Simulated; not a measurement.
Calculated with an electronic-structure code (gas phase, PBE0-D4/def2-TZVP geometries, no zero-point term in ΔE). CBS: MP2 limit from def2 TZ/QZ plus the TZ coupled-cluster correction, frozen cores. DFT in def2-TZVPP. B3LYP here is the variant with VWN-RPA as its local correlation; programs differ in this. Each species was taken in one conformer, which may not be the lowest.

Reaction (ligand exchange at the Si–C bond): `O[SiH](O)/C=C\[SiH2]Cl` + CH₃NH₂ → `CN[SiH2]Cl` + `C=C[SiH](O)O`

```json
{"level": "B3LYP-D4", "ΔE (kJ/mol)": "-64.4", "difference from CCSD(T)/CBS": "0.5"}
{"level": "ωB97X-V", "ΔE (kJ/mol)": "-64.4", "difference from CCSD(T)/CBS": "0.5"}
{"level": "r2SCAN", "ΔE (kJ/mol)": "-65.0", "difference from CCSD(T)/CBS": "-0.1"}
{"level": "HF/def2-TZVPP", "ΔE (kJ/mol)": "-80.6", "difference from CCSD(T)/CBS": "-15.7"}
{"level": "CCSD/def2-TZVPP", "ΔE (kJ/mol)": "-67.3", "difference from CCSD(T)/CBS": "-2.4"}
{"level": "HF/def2-QZVPP", "ΔE (kJ/mol)": "-81.8", "difference from CCSD(T)/CBS": "-16.9"}
{"level": "MP2/def2-QZVPP", "ΔE (kJ/mol)": "-66.7", "difference from CCSD(T)/CBS": "-1.8"}
{"level": "HF/CBS(def2)", "ΔE (kJ/mol)": "-81.9", "difference from CCSD(T)/CBS": "-17.0"}
{"level": "MP2/CBS(def2)", "ΔE (kJ/mol)": "-66.4", "difference from CCSD(T)/CBS": "-1.5"}
{"level": "CCSD/CBS(def2)", "ΔE (kJ/mol)": "-67.6", "difference from CCSD(T)/CBS": "-2.7"}
{"level": "CCSD(T)/CBS", "ΔE (kJ/mol)": "-64.9", "difference from CCSD(T)/CBS": "0"}
```

Largest T1 diagnostic among the species: 0.012.

In def2-TZVPP, CCSD(T) changes the Hartree–Fock value by +16.1 kJ/mol (the triples alone add +2.7 kJ/mol) and MP2 changes it by +14.5 kJ/mol. The D4 term adds +6.9 kJ/mol with B3LYP and +3.9 kJ/mol with PBE0; it sums over pairs of atoms, weighted by their polarisabilities, and B3LYP, whose exchange is more repulsive, gets the larger term.

CCSD(T)/CBS has its own doubt, a few kJ/mol and more with outer-core shells, so smaller differences from it don't rank the levels.

Wall-clock times of runs on species here (7 to 14 atoms): PBE0-D4/def2-TZVPP single point (4 runs), 1.1 to 3.6 s each on 2 to 4 threads, plus one NVIDIA H100 GPU for one of the runs; PBE0-D4/def2-TZVP vibrational analysis (3 runs), 25 s to 2.5 min each on 2 to 4 threads. They ran on AMD EPYC 7R13 or Arm Neoverse V2 (where recorded). Some hosts and some GPUs were shared with other jobs. The program was a development build.
